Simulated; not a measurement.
Reaction (ligand exchange at a B–C bond): `B[C](=C)[AlH2]` + `CNCN` → `BN(C)CN` + `C=[CH][AlH2]`

Gas-phase electronic energies from the program, PBE0-D4/def2-TZVP geometries. CBS: MP2 limit from def2 TZ/QZ plus the TZ coupled-cluster correction, frozen cores. DFT in def2-TZVPP. B3LYP here is the variant with VWN-RPA as its local correlation; programs differ in this. Each species was taken in one conformer, which may not be the lowest.

`B[C](=C)[AlH2]`:

Z-matrix (Å, degrees):
```
B
C 1 1.544
H 1 1.202 2 119.3
H 1 1.199 2 122.1 3 180.0
C 2 1.350 1 116.5 3 -0.0
Al 2 1.951 1 125.8 3 180.0
H 5 1.092 2 121.6 1 0.0
H 5 1.091 2 123.2 1 -180.0
H 6 1.586 2 121.7 1 -0.0
H 6 1.591 2 117.4 1 180.0
```

`CNCN`:

Cartesian coordinates in Å:
```
C -0.530 -1.299 0.338
N 0.350 -0.591 -0.564
C 0.735 0.731 -0.098
N -0.293 1.733 -0.217
H -1.498 -0.793 0.389
H -0.716 -2.307 -0.037
H -0.142 -1.379 1.368
H 1.181 -1.141 -0.742
H 1.055 0.722 0.957
H 1.596 1.044 -0.696
H -1.038 1.579 0.448
H -0.699 1.701 -1.145
```

`BN(C)CN`:

Z-matrix (Å, degrees):
```
C
N 1 1.447
H 1 1.096 2 110.9
H 1 1.096 2 110.9 3 -119.4
H 1 1.088 2 109.9 3 120.3
C 2 1.470 1 111.2 3 59.7
B 2 1.384 1 122.7 3 -120.3
N 6 1.423 2 117.6 1 -180.0
H 6 1.097 2 107.5 1 -57.1
H 6 1.097 2 107.5 1 57.1
H 7 1.198 2 118.3 1 0.0
H 7 1.196 2 120.8 1 -180.0
H 8 1.012 6 111.4 2 -59.9
H 8 1.012 6 111.4 2 59.9
```

`C=[CH][AlH2]`:

```xyz
8

C    -0.206   -0.296    1.333
C    -0.681   -0.130    0.094
Al    0.532    0.351   -1.339
H     0.850   -0.168    1.562
H    -0.837   -0.566    2.179
H    -1.752   -0.279   -0.045
H     0.032    0.560   -2.832
H     2.062    0.529   -0.952
```

```json
{"level": "B3LYP-D4", "ΔE (eV)": "-1.44"}
{"level": "HF/def2-QZVPP", "ΔE (eV)": "-1.26"}
{"level": "HF/CBS(def2)", "ΔE (eV)": "-1.26"}
{"level": "CCSD/CBS(def2)", "ΔE (eV)": "-1.41"}
```

**Question.** What does CCSD(T)/CBS give? (Best estimate.)

**Answer.** Computed: -1.44 eV. The listed levels differ from it by 0.00, 0.18, 0.18, 0.03 eV.

Largest T1 diagnostic among the species: 0.012.

From PBE to PBE0 (25 % exact exchange), in def2-TZVPP and without D4, ΔE moves by +0.03 eV. In def2-TZVPP, CCSD(T) changes the Hartree–Fock value by −0.19 eV (the triples alone add −0.02 eV) and MP2 changes it by −0.19 eV.

CCSD(T)/CBS has its own doubt, a few kJ/mol and more with outer-core shells, so smaller differences from it don't rank the levels.

Wall-clock times of runs on species here (8 to 14 atoms): PBE0-D4/def2-TZVPP single point (4 runs), 1.2 to 3.7 s each on 2 to 4 threads; B3LYP-D4/def2-TZVPP single point (4 runs), 1.9 to 6 s each on 2 to 4 threads; MP2/def2-QZVPP single point (4 runs), 11 to 34 s each on 2 to 4 threads; PBE0-D4/def2-TZVP relaxation (4 runs), 10 to 37 s each on 2 to 4 threads; CCSD(T)/def2-TZVPP single point (4 runs), 31 s to 8.4 min each on 2 to 4 threads; PBE0-D4/def2-TZVP vibrational analysis (3 runs), 1.8 to 2.9 min each on 2 threads. They ran on AMD EPYC 9R45 or Arm Neoverse V1 (where recorded). Some hosts were shared with other jobs. The program was a development build.
